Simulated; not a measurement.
Computed order of ionisation of copernicium. At each step one electron was removed from each of the four highest sub-shells of the ion before, moves of one valence electron (up to charge 6) and the configuration listed by NIST were tried, and the lowest configuration was kept. Method: scalar-relativistic Kohn-Sham, PBE, spin-polarised, spherical densities, finite nucleus; Fermi nuclear charge, rms radius of each element as measured or else 0.836 A^(1/3) + 0.57 fm; computed with a radial shooting solver on a logarithmic mesh with Libxc functionals. Open shells are filled with parallel spins first.

\begin{tabular}{lrrr}
species & lowest configuration found & margin to the next tried (eV) & IE (eV) \\ \hline
Cn & [Rn] 5f14 6d10 7s2 & 8.064 & 13.044 \\
Cn+ & [Rn] 5f14 6d9 7s2 & 0.185 & 22.554 \\
Cn2+ & [Rn] 5f14 6d9 7s1 & 1.151 & 32.848 \\
Cn3+ & [Rn] 5f14 6d9 & 0.950 & 45.045 \\
Cn4+ & [Rn] 5f14 6d8 & 1.903 & 57.871 \\
Cn5+ & [Rn] 5f14 6d7 & 2.868 & 71.258 \\
Cn6+ & [Rn] 5f14 6d6 & 3.825 & 85.125 \\
Cn7+ & [Rn] 5f14 6d5 & 60.081 & 104.12 \\
Cn8+ & [Rn] 5f14 6d4 & 56.807 & 119.44 \\
Cn9+ & [Rn] 5f14 6d3 & 58.737 & 135.12 \\
Cn10+ & [Rn] 5f14 6d2 & 60.797 & 151.13 \\
Cn11+ & [Rn] 5f14 6d1 & 63.000 & 167.43 \\
Cn12+ & [Rn] 5f14 & 65.361 & 251.86 \\
Cn13+ & [Hg] 5f14 6p5 & 25.181 & 271.90 \\
\end{tabular}

Open shells are spherical and high-spin; term and fine-structure splittings are not resolved. Spin-orbit splitting is averaged out at the scalar-relativistic level.

Run times: 15 timed runs behind this took 0.31 to 2.9 s of wall time each (median 0.34 s), on one thread (processor not recorded).
